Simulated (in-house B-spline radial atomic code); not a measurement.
Inner levels of francium as electrons are removed. A shift is the extra binding of the orbital against the neutral atom ([Rn] 7s1). The density at the nucleus is averaged over the nuclear charge. Computed with a radial B-spline atomic code at the basis-set limit: Dirac-Hartree-Fock, jj configuration that fills j = l - 1/2 first, finite nuclei.

A number in brackets counts the electrons of a j subshell.

```tsv
ion	configuration	shift of 3p1/2 (eV)	shift of 4d3/2 (eV)	shift of 4f5/2 (eV)	radius of 3p1/2 (bohr)	radius of 4d3/2 (bohr)	radius of 4f5/2 (bohr)	Σ<r²> (bohr²)	change of density at nucleus (bohr⁻³)
Fr33+	[Kr] 4d10 4f5/2(6) 4f7/2(2)	1131.22	1041.44	1049.81	0.15025	0.36118	0.34907	4.3314	-5422.64
Fr34+	[Kr] 4d10 4f5/2(6) 4f7/2(1)	1204.61	1102.85	1113.09	0.15021	0.35868	0.34522	4.1322	-5061.6
Fr35+	[Kr] 4d10 4f5/2(6)	1279.42	1165.14	1177.45	0.15017	0.35619	0.34148	3.9409	-4685.18
Fr36+	[Kr] 4d10 4f5/2(5)	1355.21	1225.22	1241.97	0.15008	0.35388	0.33787	3.7596	-4277.7
Fr37+	[Kr] 4d10 4f5/2(4)	?	?	?	?	?	?	?	?
Fr38+	[Kr] 4d10 4f5/2(3)	?	?	?	?	?	?	?	?
Fr39+	[Kr] 4d10 4f5/2(2)	1590.62	1410.6	1441.71	0.14981	0.34704	0.32759	3.2552	-2962.02
```

(1) Fill in the row of Fr37+.

(2) Fill in the row of Fr38+.

Answers

(1) shift of 3p1/2 (eV): 1432.34; shift of 4d3/2 (eV): 1286.16; shift of 4f5/2 (eV): 1307.52; radius of 3p1/2 (bohr): 0.15; radius of 4d3/2 (bohr): 0.35158; radius of 4f5/2 (bohr): 0.33435; Σ<r²> (bohr²): 3.5852; change of density at nucleus (bohr⁻³): -3854.75.

(2) shift of 3p1/2 (eV): 1510.82; shift of 4d3/2 (eV): 1347.95; shift of 4f5/2 (eV): 1374.11; radius of 3p1/2 (bohr): 0.14991; radius of 4d3/2 (bohr): 0.3493; radius of 4f5/2 (bohr): 0.33093; Σ<r²> (bohr²): 3.4171; change of density at nucleus (bohr⁻³): -3416.13.

Cost: 8 timed runs behind this took 0.47 to 1.9 s of wall time each (median 0.72 s), on one thread (processor not recorded).
